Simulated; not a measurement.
Species: BrCl$_{2}$Si, SMILES `Cl[Si](Cl)Br` (charge 0, multiplicity 2).

**Question.** Give a relaxed geometry from B3LYP-D3(BJ)/def2-TZVP run with an electronic-structure code.

**Answer.** The end point of this relaxation, a radical pyramidal at silicon (the atoms follow the SMILES).
Cartesian coordinates (Å) in one orientation:
```xyz
4

Cl    -1.289    -1.476    -0.179
Si    -0.047     0.008     0.527
Cl    -0.707     1.827    -0.178
Br     2.043    -0.359    -0.170
```
